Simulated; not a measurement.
Results of a calculation; reference values are marked as such.
All-electron atom: Se III in [Ar] 3d10 4s2 4p2.

Level of theory: Dirac Kohn-Sham, exchange-only LDA, spin-unpolarised, spherical densities, point nucleus; open shells fill j = l - 1/2 first (a radial shooting solver on a logarithmic mesh with Libxc functionals).

Energy parts (hartree):
part                   energy
total             -2422.83371
kinetic            2482.33911
electron-nucleus  -5832.85938
Hartree            1008.70241
exchange            -81.01585

Orbitals (lengths in bohr, moments of r in powers of bohr; r(max) is where P^2 peaks):
orbital  occ.  eigenvalue (hartree)      <r>   r(max)     <r^2>  small-component weight
1s1/2       2             -459.3541  0.04414  0.02884  0.002623                1.51e-02
2s1/2       2             -59.69948   0.1960   0.1648   0.04536                2.97e-03
2p1/2       2             -53.68632   0.1686   0.1296   0.03493                2.97e-03
2p3/2       4             -52.15491   0.1724   0.1327   0.03639                2.90e-03
3s1/2       2              -8.57091   0.5751   0.5029    0.3812                7.05e-04
3p1/2       2              -6.51454   0.5831   0.4947    0.3994                6.55e-04
3p3/2       4              -6.29830   0.5938   0.5034    0.4140                6.37e-04
3d3/2       4              -2.73909   0.6274   0.4496    0.4921                5.14e-04
3d5/2       6              -2.70611   0.6317   0.4523    0.4989                5.09e-04
4s1/2       2              -1.33553    1.696    1.471     3.273                1.10e-04
4p1/2       2              -0.90446    1.980    1.676     4.500                8.16e-05
4p3/2       0              -0.88546    2.012    1.705     4.643                7.94e-05

The highest occupied level is 4p1/2 at -24.612 eV. For comparison, the ionisation energy in NIST's Atomic Spectra Database is 31.70 eV (measured). In exact Kohn-Sham theory the highest level is minus the ionisation energy, but local and semilocal functionals leave it too shallow, through self-interaction and a potential that decays too fast; potentials with the right tail come closer. The density falls to 0.001 e/bohr^3 at r = 3.59 bohr. Summed over all electrons, <r^2> = 24.04 bohr^2, which gives a Langevin (diamagnetic) susceptibility term of -19 x 10^-6 cm^3/mol.

Beside tabulated values, note that spin-unpolarised runs miss the spin-polarisation part of the exchange energy of open shells.

Time and hardware: the run behind this took 0.14 s of wall time on one thread (processor not recorded).
